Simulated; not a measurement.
Reaction (substitution at a C–N bond): `FC[NH][ZnH]` + NH₃ → `NCF` + `[NH2][ZnH]`

Gas-phase electronic energies from the program, PBE0-D4/def2-TZVP geometries. CCSD(T)/CBS is the MP2 limit (def2-TZVPP, def2-QZVPP) plus CCSD(T) − MP2 in def2-TZVPP, frozen cores. This one scheme is used for every species. Functionals use def2-TZVPP. B3LYP here is the variant with VWN-RPA as its local correlation; programs differ in this. Scalar relativity is left out up to krypton. One conformer a species, not always the lowest.

| level | ΔE (kcal/mol) | difference from CCSD(T)/CBS |
| --- | --- | --- |
| r2SCAN-D4 | 0.1 | -0.4 |
| PBE0-D4 | 0.2 | -0.3 |
| B3LYP-D4 | 0.5 | 0.0 |
| ωB97X-V | 0.2 | -0.3 |
| ωB97M-V | 0.2 | -0.3 |
| B2PLYP | 0.1 | -0.4 |
| PBE | -0.2 | -0.7 |
| r2SCAN | 0.0 | -0.5 |
| PBE0 | -0.2 | -0.7 |
| B3LYP | -0.3 | -0.8 |
| MP2/def2-TZVPP | 0.7 | 0.2 |
| CCSD(T)/def2-TZVPP | 0.8 | 0.3 |
| HF/def2-QZVPP | -0.3 | -0.8 |
| HF/CBS(def2) | -0.3 | -0.8 |
| MP2/CBS(def2) | 0.3 | -0.2 |
| CCSD/CBS(def2) | 0.3 | -0.2 |
| CCSD(T)/CBS | 0.5 | 0 |

Largest T1 diagnostic among the species: 0.016.

In def2-TZVPP, CCSD(T) changes the Hartree–Fock value by +1.1 kcal/mol (the triples alone add +0.2 kcal/mol) and MP2 changes it by +0.9 kcal/mol. The D4 term adds +0.7 kcal/mol with B3LYP and +0.4 kcal/mol with PBE0; it sums over pairs of atoms, weighted by their polarisabilities, and B3LYP, whose exchange is more repulsive, gets the larger term.

CCSD(T)/CBS has its own doubt, a few kJ/mol, so smaller differences from it don't rank the levels.

Wall-clock times of runs on species here (4 to 8 atoms): PBE0-D4/def2-TZVPP single point (4 runs), 0.46 to 1.3 s each on 2 to 4 threads; wB97X-V/def2-TZVPP single point (4 runs), 1.9 to 3.3 s each on 2 to 4 threads; CCSD(T)/def2-TZVPP single point (2 runs), 1.6 to 13 s each on 2 threads; PBE0-D4/def2-TZVP vibrational analysis (3 runs), 7.5 to 32 s each on 2 threads. They ran on various AMD EPYC, Arm Neoverse and Intel Xeon processors (where recorded). Some hosts were shared, and the program was a development build.
